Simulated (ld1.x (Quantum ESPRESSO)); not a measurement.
## PBE TM dataset for dysprosium, scalar-relativistic all-electron reference.

dysprosium (Dy), norm-conserving Troullier–Martins (Kleinman–Bylander form), made with ld1.x (Quantum ESPRESSO) 7.5 (PBE, scalar-relativistic). Core [Xe], reference 4f10 5d0.5 6s1.5 6p0. Waves: 6s (bound): rc 2.90 bohr; 6p (bound, empty): rc 4.20 bohr; 5d (bound): rc 3.20 bohr; 4f (bound): rc 0.85 bohr. Local part: the f channel. Core correction: a·sin(br)/r model core, default radius (core density twice the valence density).

All-electron outer shells of the reference configuration (PBE, scalar-relativistic, ld1.x):

| shell | level (eV) | outermost node (bohr) | outermost maximum (bohr) |
| --- | --- | --- | --- |
| 5s | -48.46 | 0.63 | 1.16 |
| 5p | -24.92 | 0.67 | 1.33 |
| 6s | -3.62 | 1.58 | 3.48 |
| 4f | -2.69 | – | 0.54 |
| 6p | -1.13 | 1.93 | 4.94 |
| 5d | -0.98 | 0.76 | 2.17 |

Results:

```json
{
 "Cutoffs needed": "over 300 Ry and over 300 Ry (the cutoffs (Ry, on a coarse ladder) from which the occupation-weighted sum of valence levels, in a spherical-Bessel basis at the reference potential, stays within 10 and 1 mRy of its value at 400 Ry)",
 "Ghost test": "ghost states, extra bound levels that the all-electron valence spectrum of the same l lacks: s at -1454.0 eV, p at -994.7 eV, s at -414.8 eV, d at -332.1 eV, p at -127.2 eV and 1 more; a true bound ghost makes a file unfit for plane-wave use (spherical-Bessel basis up to 400 Ry, 20 bohr box)",
 "Configuration tests": "2 of 7 tests not solved or not reliable; not counted: 4f10 5d0 6s1 6p0 (solver errors, printed error -2.3 eV); 4f10 5d0 6s1 6p1 (solver errors, printed error -1133 eV)"
}
```

Generation and tests took about 3.4 s on one core of a shared server CPU.
